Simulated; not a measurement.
What each rung costs, and what it gives

Saddle point of C$_{2}$H$_{17}$NSi$_{4}$Zn, singlet (Si₄NH₁₁ ([NH2][Si]([SiH3])([SiH3])[SiH3]) + C₂H₆Zn ([CH3][Zn][CH3]) → CH₁₃NSi₄Zn ([CH3][Zn][NH][Si]([SiH3])([SiH3])[SiH3]) + CH₄; bonds formed: Zn1–N5, C2–H4; bonds broken: Zn1–C2, H4–N5), PBE0-D4/def2-TZVP structure:

Zn1  (-0.928, 0.181, -1.787)
C2  (-2.774, 0.059, -0.557)
C3  (-0.426, 1.104, -3.425)
H4  (-1.572, -0.690, -0.293)
N5  (-0.335, -1.136, -0.313)
Si6  (0.750, -0.541, 0.913)
Si7  (0.692, -1.766, 2.911)
Si8  (2.964, -0.401, 0.155)
Si9  (0.077, 1.664, 1.353)
H10  (-3.454, -0.231, -1.364)
H11  (-2.860, 1.140, -0.402)
H12  (-3.165, -0.406, 0.355)
H13  (-0.798, 2.131, -3.417)
H14  (0.660, 1.129, -3.536)
H15  (-0.848, 0.599, -4.298)
H16  (-0.212, -2.107, -0.580)
H17  (1.127, -3.173, 2.680)
H18  (-0.686, -1.793, 3.474)
H19  (1.605, -1.153, 3.914)
H20  (3.854, 0.149, 1.215)
H21  (3.042, 0.487, -1.039)
H22  (3.474, -1.745, -0.237)
H23  (-0.131, 2.374, 0.053)
H24  (1.140, 2.382, 2.106)
H25  (-1.196, 1.742, 2.120)
(Å)

Barriers are electronic and count from the start structure reached by relaxing down the imaginary mode.

Computed with an electronic-structure code (basis: as named in each row); correlated methods freeze the cores. The 3s and 3p shells of Cu and Zn are frozen; filled d shells are correlated. B3LYP uses VWN-RPA correlation. Extrapolation: Hartree–Fock as exp(−7.88 √X), correlation as X^−2.97.

Times are rough, for one single point on 11 threads of a shared host (AMD EPYC 7R13), with one NVIDIA H100 (or a share of it) where marked.

The estimate by CCSD(T) at an estimated basis limit (MP2 extrapolated from triple and quadruple zeta, plus CCSD(T) − MP2 in triple zeta) is 31.04 kcal/mol.

```csv
method,basis,time (s),barrier (kcal/mol),method less estimate
HF,STO-3G,2,59.57,28.54
SPW92,def2-SVP,2,19.90,-11.14
B3LYP-D4,6-31G,2,30.65,-0.39
PBE-D4,def2-SVP,2,24.44,-6.60
BLYP-D4,def2-TZVPP,3 (H100),30.18,-0.86
SPW92,def2-TZVPP,4 (H100),22.26,-8.78
BHLYP-D4,def2-TZVPP,4 (H100),34.55,3.52
PBE-D4,def2-TZVPP,4 (H100),26.65,-4.39
r2SCAN-D4,def2-TZVPP,4 (H100),27.67,-3.37
PBE0-D4,def2-SVP,4,27.24,-3.80
r2SCAN0-D4,def2-TZVPP,4 (H100),29.44,-1.60
CAM-B3LYP-D4,def2-TZVPP,4 (H100),32.66,1.62
PBE0-D4,def2-TZVPP,5 (H100),28.89,-2.15
B3LYP-D4,def2-TZVPP,5 (H100),31.73,0.69
wB97M-V,def2-TZVPP,6 (H100),32.40,1.36
B2PLYP,def2-TZVPP,6 (H100),31.18,0.14
B97M-V,def2-TZVPP,6 (H100),31.19,0.15
PBE-QIDH,def2-TZVPP,6 (H100),29.78,-1.26
wB97X-V,def2-TZVPP,6 (H100),32.62,1.58
RPA on PBE,def2-TZVPP,6 (H100),31.35,0.31
CCSD(T),def2-SVP,9 (H100),31.31,0.28
wB97M-V,def2-SVP,11,30.32,-0.72
MP2,def2-QZVPP,11 (H100),29.99,-1.05
PBE-D4,STO-3G,18,38.06,7.02
CCSD(T),def2-TZVPP,44 (H100),31.15,0.11
```

All methods are single points on the PBE0-D4 structures.

No T1 diagnostic of these runs exceeds 0.015.

The step is the kind of exchange with an N–H group that builds nitride films in atomic layer and chemical vapour deposition. Here a small cluster stands in for the surface site.

Labels in which every atom is bracketed show which atoms are joined, not bond orders.
